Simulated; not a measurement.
Reaction (ligand exchange at the Si–C bond): `O[SiH](O)/C=C\[SiH2]F` + `CN[SiH3]` → `CN([SiH3])[SiH2]F` + `C=C[SiH](O)O`

Isolated molecules relaxed with PBE0-D4/def2-TZVP; ΔE leaves out vibrations. CCSD(T)/CBS adds triple-zeta CCSD(T) − MP2 to the extrapolated MP2 energy (def2 sets, frozen cores). Functionals use def2-TZVPP. Each species was taken in one conformer, which may not be the lowest.

```json
{"level": "r2SCAN-D4", "ΔE (eV)": "-0.74"}
{"level": "ωB97M-V", "ΔE (eV)": "-0.75"}
{"level": "MP2/def2-TZVPP", "ΔE (eV)": "-0.83"}
{"level": "MP2/CBS(def2)", "ΔE (eV)": "-0.83"}
```

Question: What does CCSD(T)/CBS give? (An estimate is asked.)

Answer: the program gave: -0.80 eV. The listed levels differ from it by 0.06, 0.05, -0.03, -0.03 eV.

Largest T1 diagnostic among the species: 0.012.

In def2-TZVPP, CCSD(T) changes the Hartree–Fock value by +0.06 eV (the triples alone add +0.01 eV) and MP2 changes it by +0.04 eV.

CCSD(T)/CBS has its own doubt, a few kJ/mol and more with outer-core shells, so smaller differences from it don't rank the levels.

Wall times of runs on species here: PBE0-D4/def2-TZVP vibrational analysis (2 runs), 2.1 to 2.8 min each. They ran on 2 to 4 threads of Arm Neoverse V2 (where recorded). Some shared hosts; development build.
